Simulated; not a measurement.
Reactions of C$_{2}$H$_{7}$NS, SMILES `NCCS`.

Gas-phase electronic energies from the program, PBE0-D4/def2-TZVP geometries. CCSD(T)/CBS is the MP2 limit (def2-TZVPP, def2-QZVPP) plus CCSD(T) − MP2 in def2-TZVPP, frozen cores. This one scheme is used for every species. DFT in def2-TZVPP. B3LYP here is the variant with VWN-RPA as its local correlation; programs differ in this. def2 core potentials past Kr. For Sn, Te outer-core shells are correlated without core-valence functions, which leaves a few kJ/mol of doubt a bond. One conformer a species, not always the lowest.

| reaction | PBE0-D4 (kJ/mol) | B3LYP-D4 (kJ/mol) | CCSD/CBS(def2) (kJ/mol) | ωB97X-V (kJ/mol) | CCSD(T)/CBS(def2) (kJ/mol) |
| --- | --- | --- | --- | --- | --- |
| `NCCS` + `O[SiH2]S` → `SCO[SiH2]S` + CH₃NH₂ | 55 | 47 | 60 | 53 | 59 |
| `NCCS` + `[OH][SnH3]` → `SC[O][SnH3]` + CH₃NH₂ | 40 | 35 | 45 | 40 | 44 |
| `NCCS` + `O[SiH3]` → `[SiH3]OCCS` + NH₃ | 12 | 7 | 10 | 9 | 10 |
| `NCCS` + H₂Te → `NC[TeH]` + CH₃SH | 13 | 9 | 11 | 16 | 10 |

Largest T1 diagnostic: 0.014, for `SC[O][SnH3]`.

Wall-clock times of runs on species here (3 to 13 atoms): PBE0-D4/def2-TZVPP single point (12 runs), 0.25 to 4.9 s each; CCSD(T)/def2-TZVPP single point (12 runs), 0.75 s to 5.9 min each. They ran on 2 to 4 threads of various AMD EPYC, Arm Neoverse and Intel Xeon processors (where recorded). Some hosts were shared, and the program was a development build.
